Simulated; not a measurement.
One change: `CC(F)[SiH2]F` becomes `CC(F)BF`.

PBE0-D4/def2-TZVP geometries, multiplicity 1. Each molecule was computed in one conformer, which needn't be the lowest.

```json
{"property": "HOMO energy (PBE0/def2-TZVPP) / eV", "`CC(F)[SiH2]F`": "-8.47"}
{"property": "HOMO–LUMO gap (B3LYP/def2-TZVPP) / eV", "`CC(F)[SiH2]F`": "8.11"}
{"property": "HOMO energy (PBE/def2-TZVPP) / eV", "`CC(F)[SiH2]F`": "-6.99"}
{"property": "HOMO–LUMO gap (ωB97M-V/def2-TZVPP) / eV", "`CC(F)[SiH2]F`": "12.53"}
{"property": "LUMO energy (B3LYP/def2-TZVPP) / eV", "`CC(F)[SiH2]F`": "-0.17"}
{"property": "LUMO energy (PBE0/def2-TZVPP) / eV", "`CC(F)[SiH2]F`": "0.08"}
```

(1) What does the change do to each property? (An estimate is asked.)

## Answers

(1) The program gave:
```csv
property,`CC(F)BF`,shift
HOMO energy (PBE0/def2-TZVPP) / eV,-8.60,-0.13
HOMO–LUMO gap (B3LYP/def2-TZVPP) / eV,7.14,-0.97
HOMO energy (PBE/def2-TZVPP) / eV,-7.02,-0.03
HOMO–LUMO gap (ωB97M-V/def2-TZVPP) / eV,11.90,-0.63
LUMO energy (B3LYP/def2-TZVPP) / eV,-1.28,-1.11
LUMO energy (PBE0/def2-TZVPP) / eV,-1.00,-1.08
```

With PBE0 the HOMO falls by 0.13 eV and the LUMO falls by 1.08 eV, so the gap narrows by about 0.95 eV. PBE moves the HOMO by -0.03 eV and ωB97M-V by -0.20 eV.

B3LYP here is the variant with VWN-RPA as its local correlation; programs differ in this.

Positive LUMOs are unbound, so they and the gaps depend on the basis.

Wall-clock times of runs on species here (10 to 11 atoms): PBE0-D4/def2-TZVPP single point (2 runs), 1.6 to 2.3 s each; wB97M-V/def2-TZVPP single point (2 runs), 7 to 9 s each; PBE0-D4/def2-TZVP relaxation (2 runs), 19 to 26 s each. They ran on 4 threads of Arm Neoverse V2. The hosts were shared, and the program was a development build.
